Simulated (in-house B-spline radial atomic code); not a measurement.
# Binding energies in the lawrencium ion Lr²⁺

NIST's tabulated ground configuration is [Rn] 5f14 7s1; each binding energy is the energy of the ion with one electron taken from that subshell, relaxed, less that of the parent. Computed with a B-spline radial code for spherical atoms: Dirac-Hartree-Fock, average of configuration, Fermi nucleus of rms radius 5.94651 fm. Energies include first-order Breit, QED and recoil terms.

```tsv
subshell	X-ray name	binding energy (eV)	-ε (eV)	relaxation (eV)
2p1/2	L2	29125.4	29371.9	78.7
2p3/2	L3	22380.4	22535.7	69.8
3p1/2	M2	7504	7584.5	44.5
3p3/2	M3	5892.8	5950.0	39.6
3d3/2	M4	5200.8	5257.6	43.8
3d5/2	M5	4901.9	4953.2	42.3
4p3/2	N3	1548.5	1572.0	19.6
4d3/2	N4	1217.5	1240.0	20.2
4d5/2	N5	1139.6	1160.4	19.4
4f5/2	N6	702.5	723.3	20.8
4f7/2	N7	681.1	701.1	20.4
5p1/2	O2	451.7	463.5	9.7
5p3/2	O3	335.4	344.2	8.0
5d3/2	O4	202.1	209.4	7.1
5d5/2	O5	184.7	191.4	6.6
6p1/2	P2	67.18	69.43	1.91
6p3/2	P3	47.49	48.73	1.16
5f5/2	-	34.62	38.73	4.26
5f7/2	-	32.05	35.82	3.98
7s	-	20.58	20.70	0.07
```

Relaxation = -ε minus the binding energy without Breit, QED and recoil terms.

Emission lines follow as differences of binding energies, with λ = 12398.42 eV·Å / E:

| line | holes | energy (eV) | wavelength (Å) |
| --- | --- | --- | --- |
| L3-M5 | 2p3/2 → 3d5/2 | 17478.5 | 0.70935 |
| L2-M4 | 2p1/2 → 3d3/2 | 23924.6 | 0.51823 |
| L2-N4 | 2p1/2 → 4d3/2 | 27907.9 | 0.44426 |
| M5-N7 | 3d5/2 → 4f7/2 | 4220.8 | 2.9375 |
| M4-N6 | 3d3/2 → 4f5/2 | 4498.3 | 2.7562 |

Question: What does it cost to remove both a 3p1/2 and a 4d3/2 electron?

Answer: 8774.7 eV, which is 53.15 eV more than the two single binding energies together.

Question: What does it cost to remove both a 4d5/2 and a 5f5/2 electron?

Answer: 1194.2 eV, which is 19.93 eV more than the two single binding energies together.

Question: What does it cost to remove both a 2p3/2 and a 3d5/2 electron?

Answer: 27429 eV, which is 147 eV more than the two single binding energies together.

Timing: 41 timed runs behind this needed 1.1 to 1.8 s of wall time each (median 1.3 s), on one thread (processor not recorded).
